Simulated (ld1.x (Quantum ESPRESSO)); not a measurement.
## Logarithmic derivatives: calcium, TM

| Item | Value |
| --- | --- |
| Element | Ca (Z = 20) |
| Generator | ld1.x (Quantum ESPRESSO) 7.5 |
| Type | norm-conserving Troullier–Martins (Kleinman–Bylander form) |
| Functional | PBE |
| Relativity | fully relativistic |
| Frozen core | [Ne] |
| Valence charge | 10 |
| Reference configuration | 3s2 3p6 3d0 4s1.5 4p0.5 |
| Partial waves | 3s (bound): rc 1.80 bohr; 3p (bound): rc 1.35 bohr; 4f channel at 0.45 Ry: rc 1.70 bohr; 3d (bound, empty): rc 2.00 bohr |
| Local potential | the d channel |
| Core correction | none |

Open shells are filled in proportion to 2j + 1 (rel_dist='average').

Occupied shells without a wave of their own: 4p, 4s. They enter only through the test configuration that unscreens the potential.

The phase is arctan(r·u′/u) with u = r·R(r), unwrapped; energies in Ry, scanned from -6 to 5 Ry. A pole is an energy at which the radial function vanishes at the test radius. The pseudo phase is shifted by a multiple of π to meet the all-electron one at the reference energy, and phase errors are pseudo minus all-electron; the curves can meet again beyond the range given. Levels narrower than the energy grid can be missing from the lists of poles.

```csv
channel,radius (bohr),reference energy (Ry),"poles, all-electron","poles, pseudo",unbroken range about the reference energy with phases within 0.05 rad,phase error 1 Ry above the reference energy (rad)
s,2.19,-3.51,-3.24,"-3.24, 2.28",below -0.3,+0.001
p1/2,2.19,-2.13,-1.71,-1.70,below 1.2,+0.005
p3/2,2.19,-2.10,-1.67,-1.66,below 1.2,+0.005
d3/2,2.19,-0.18,0.69,0.74,below 1.9,+0.017
d5/2,2.19,-0.18,0.70,0.74,below 1.9,+0.015
f5/2,2.19,0.45,none,none,the whole range,-0.001
f7/2,2.19,0.45,none,none,the whole range,-0.001
```

Phases in the f7/2 channel:

```csv
E (Ry),all-electron,pseudo
-6.00,1.404,1.403
-5.48,1.397,1.397
-4.96,1.391,1.391
-4.44,1.383,1.383
-3.92,1.375,1.375
-3.40,1.365,1.365
-2.88,1.353,1.353
-2.36,1.340,1.340
-1.84,1.324,1.324
-1.32,1.304,1.304
-0.80,1.279,1.279
-0.28,1.247,1.247
0.24,1.203,1.203
0.76,1.139,1.139
1.28,1.037,1.036
1.80,0.852,0.851
2.32,0.466,0.455
2.84,-0.271,-0.301
3.36,-0.905,-0.935
3.88,-1.208,-1.232
4.40,-1.361,-1.383
4.92,-1.453,-1.476
```

The calculation behind this took 1.8 s on one thread (processor not recorded).
